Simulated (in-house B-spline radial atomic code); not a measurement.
**Ionising Sg II (Sg+) with different functionals**

Computed with a B-spline radial code for spherical atoms: scalar-relativistic (spin-free X2C) Hamiltonian, Fermi nucleus of rms radius 5.96664 fm, spin-polarised at highest spin, spherical fractional occupations for the functionals, the average over the highest-spin determinants for Hartree-Fock. The ionisation energy is the difference of two self-consistent energies, [Rn] 5f14 6d3 7s2 → [Rn] 5f14 6d3 7s1, without Breit or QED terms; ε is the level of the shell that loses the electron (its least bound occupied spin orbital). There is no spin-orbit coupling in this Hamiltonian.

Hybrids are left out here: with spherical fractional occupations of an open shell their exact exchange keeps a self-interaction that integer-occupation calculations don't have.

| method | rung | ΔSCF (eV) | -ε(7s) (eV) |
| --- | --- | --- | --- |
| Hartree-Fock | Hartree-Fock | 14.59 | 14.84 |
| LDA VWN5 | LDA | 17.07 | 13.62 |
| LDA PW92 | LDA | 17.08 | 13.63 |
| LDA exchange-only | LDA | 15.33 | 12.16 |
| PBE | GGA | 16.62 | 13.21 |
| PBEsol | GGA | 16.56 | 13.24 |
| BLYP | GGA | 16.89 | 13.32 |
| RPBE | GGA | 16.48 | 13.03 |
| PW91 | GGA | 16.68 | 13.28 |
| BP86 | GGA | 16.81 | 13.43 |
| AM05 | GGA | 16.51 | 13.18 |
| OLYP | GGA | 16.38 | 12.75 |
| TPSS | meta-GGA | 16.37 | 13.05 |
| SCAN | meta-GGA | 16.39 | 13.44 |
| r2SCAN | meta-GGA | 16.11 | 13.26 |
| M06-L | meta-GGA | 16.85 | 13.11 |
| revTPSS | meta-GGA | 16.36 | 13.08 |

(1) How do they compare with the NIST value?

## Answers

(1) NIST lists 17.1 eV ± 0.5 (semi-empirical, ground level to ground level). Errors run from -2.51 to -0.02 eV; LDA PW92 is closest (-0.02 eV), though others lie within the uncertainty of it, and part of that can be cancellation, since the calculations leave out spin-orbit coupling, Breit-QED terms, multiplet and fine-structure energies. Hartree-Fock also lacks correlation.

Cost: 17 timed runs behind this took 0.4 to 0.81 s of wall time each (median 0.44 s), on one thread (processor not recorded).
